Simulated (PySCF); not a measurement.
Al2Cl4F2, neutral, multiplicity 1.

```xyz
8

Al     0.0000     0.0000     1.4050
Al     0.0000     0.0000    -1.4050
F      1.1723     0.0000     0.0000
Cl     0.0000     1.8446     2.3669
Cl     0.0000    -1.8446     2.3669
F     -1.1723     0.0000     0.0000
Cl     0.0000     1.8446    -2.3669
Cl     0.0000    -1.8446    -2.3669
```

Coordinates come from a B3LYP-D3(BJ)/def2-SVP optimisation. The isomer is the one that the SMILES or the coordinates give; other isomers of the formula were not compared.

All values below come from PySCF with HF/pcSseg-1. Non-relativistic, no solvent.

Computed absolute GIAO shielding of each atom: isotropic value and principal components (ppm):
```tsv
atom	σ(iso)	σ11	σ22	σ33	span
Al1	514.5	444.7	478.0	620.8	176.1
Al2	514.5	444.7	478.0	620.8	176.1
F3	364.3	335.4	376.4	381.0	45.6
Cl4	1032.8	985.3	993.3	1119.8	134.4
Cl5	1032.8	985.3	993.3	1119.8	134.4
F6	364.3	335.4	376.4	381.0	45.6
Cl7	1032.8	985.3	993.3	1119.8	134.4
Cl8	1032.8	985.3	993.3	1119.8	134.4
```
